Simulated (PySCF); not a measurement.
Cost against size for one kind of job: GIAO PBE0/pcSseg-1 NMR shielding, non-relativistic, gas phase in PySCF 2.14.0, density-fitted response routines; work: shieldings, charges and field gradients. Hardware: an Arm Neoverse N1 with one thread, no GPU (shared host). The host was shared with other jobs, so the times are rough. Peak memory is the resident size of the whole Python process, interpreter and libraries included.

| species (SMILES) | atoms | electrons | basis functions | SCF cycles | wall time | peak memory |
| --- | --- | --- | --- | --- | --- | --- |
| C=COB(O)C=C=S | 13 | 66 | 168 | 15 | 44 s | 0.74 GiB |
| F[SiH2]N[SiH2]CC(F)F | 16 | 82 | 190 | 12 | ? | ? |
| CN([SiH3])[SiH2]C(F)(F)F | 16 | 82 | 190 | 14 | 55 s | 0.78 GiB |
| C=CC(F)(F)[SiH2][SiH2]N | 17 | 80 | 195 | 14 | 56 s | 0.85 GiB |
| CC(C)BB[C@@H](C)[AlH2] | 23 | 68 | 218 | 14 | 92 s | 1.1 GiB |
| O=C(O)/C=C/CN([SiH3])[SiH3] | 20 | 86 | 222 | 14 | 85 s | 0.93 GiB |
| C/C(CC=O)=N\[SiH2]O[SiH3] | 20 | 86 | 222 | 15 | 83 s | 1.0 GiB |
| C=C([SiH2]N)C(=O)CO[SiH3] | 20 | 86 | 222 | 15 | 87 s | 1.1 GiB |
| C=CC[SiH2]C#C[SiH2]CC | 23 | 84 | 237 | 14 | 99 s | 1.1 GiB |

Q: Estimate the withheld figures.

A: `F[SiH2]N[SiH2]CC(F)F`: 56 s, 0.90 GiB.
